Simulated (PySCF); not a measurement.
Someone meant to run PySCF with B3LYP/3-21G on H2F4Ga2, singlet, at the geometry of the source list.

Here is a job for PySCF.
```python
from pyscf import gto, scf, dft

mol = gto.Mole()
mol.atom = '''
    Ga    1.265100    0.000000    0.000000
    Ga   -1.265100    0.000000   -0.000000
    H    -0.000000    1.332700   -0.000000
    F     2.082900   -0.000000    1.527400
    F     2.082900   -0.000000   -1.527400
    H    -0.000000   -1.332700   -0.000000
    F    -2.082900   -0.000000    1.527400
    F    -2.082900   -0.000000   -1.527400
'''
mol.basis = '3-21g'
mol.charge = 0
mol.spin = 0
mol.verbose = 4
mol.build()

mf = dft.RKS(mol)
mf.xc = 'b3lyp'
mf.disp = 'd3-bj'
mf.kernel()
mf.analyze()
```

What the program printed (banner, timings and long lists left out):

```
number of shells = 44
number of NR pGTOs = 174
number of NR cGTOs = 84
basis = 3-21g
ecp = {}

******** <class 'pyscf.dft.rks.RKS'> ********
method = RKS
initial guess = minao
damping factor = 0
level_shift factor = 0
DIIS = <class 'pyscf.scf.diis.CDIIS'>
diis_start_cycle = 1
diis_space = 8
diis_damp = 0
SCF conv_tol = 1e-09
SCF conv_tol_grad = None
SCF max_cycles = 50
direct_scf = True
direct_scf_tol = 1e-13
XC library pyscf.dft.libxc version 7.1.2
    S. Lehtola, C. Steigemann, M. J. T. Oliveira, and M. A. L. Marques,  SoftwareX 7, 1–5 (2018)
XC functionals = b3lyp
    P. J. Stephens, F. J. Devlin, C. F. Chabalowski, and M. J. Frisch,  J. Phys. Chem. 98, 11623 (1994)
radial grids:
    Treutler-Ahlrichs [JCP 102, 346 (1995); DOI:10.1063/1.469408] (M4) radial grids

becke partition: Becke, JCP 88, 2547 (1988); DOI:10.1063/1.454033
pruning grids: <function nwchem_prune>
grids dens level: 3
symmetrized grids: False
atomic radii adjust function: <function treutler_atomic_radii_adjust>
small_rho_cutoff = 0
Set gradient conv threshold to 3.16228e-05
Initial guess from minao.
tot grids = 118472
Traceback (most recent call last):
  File "input.py", line 23, in <module>
  File "<string>", line 2, in kernel
  File "site-packages/pyscf/scf/hf.py", line 2099, in scf
  File "site-packages/pyscf/scf/hf.py", line 133, in kernel
  File "site-packages/pyscf/scf/hf.py", line 311, in energy_tot
  File "site-packages/pyscf/scf/dispersion.py", line 256, in check_disp
ValueError: Unknown dispersion version d3-bj.
```

Q: Why isn't this the intended calculation, and what should change?

A: The dispersion key is misspelt. The program stops before any SCF cycle: `ValueError: Unknown dispersion version d3-bj.`. Mend: drop it, as the mended run does, or spell it d3bj.
```diff
 mf.xc = 'b3lyp'
-mf.disp = 'd3-bj'
 mf.kernel()
```
The mended run converges to -4229.49405 Eh.
